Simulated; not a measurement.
One change: `C=NBF` becomes `O/C=N/BF`.

PBE0-D4/def2-TZVP geometries, multiplicity 1. Each molecule was computed in one conformer, which needn't be the lowest.

```tsv
property	`C=NBF`
HOMO energy (PBE0/def2-TZVPP) / eV	-7.78
zero-point energy (PBE0-D4/def2-TZVP) / kJ/mol	120.9
LUMO energy (PBE/def2-TZVPP) / eV	-2.46
LUMO energy (ωB97M-V/def2-TZVPP) / eV	0.92
HOMO energy (PBE/def2-TZVPP) / eV	-6.43
HOMO energy (ωB97M-V/def2-TZVPP) / eV	-10.08
```

**Question.** Give the same properties after the change, and the shifts. (An estimate is asked.)

**Answer.** Computed: 
| property | `O/C=N/BF` | shift |
| --- | --- | --- |
| HOMO energy (PBE0/def2-TZVPP) / eV | -8.35 | -0.57 |
| zero-point energy (PBE0-D4/def2-TZVP) / kJ/mol | 137.3 | 16.4 |
| LUMO energy (PBE/def2-TZVPP) / eV | -1.45 | 1.01 |
| LUMO energy (ωB97M-V/def2-TZVPP) / eV | 1.74 | 0.82 |
| HOMO energy (PBE/def2-TZVPP) / eV | -6.95 | -0.52 |
| HOMO energy (ωB97M-V/def2-TZVPP) / eV | -10.68 | -0.60 |

With PBE0 the HOMO falls by 0.57 eV and the LUMO rises by 0.95 eV, so the gap widens by about 1.52 eV. PBE moves the HOMO by -0.52 eV and ωB97M-V by -0.60 eV. The zero-point energy changes by 16.4 kJ/mol with +3 modes.

Positive LUMOs are unbound, so they and the gaps depend on the basis.

Wall-clock times of runs on species here (7 to 8 atoms): PBE0-D4/def2-TZVPP single point (2 runs), 1.9 to 2.1 s each; PBE0-D4/def2-TZVP vibrational analysis (2 runs), 64 to 85 s each. They ran on 2 threads of Arm Neoverse V1 or Arm Neoverse V2. The hosts were shared, so the times are rough. The program was a development build.
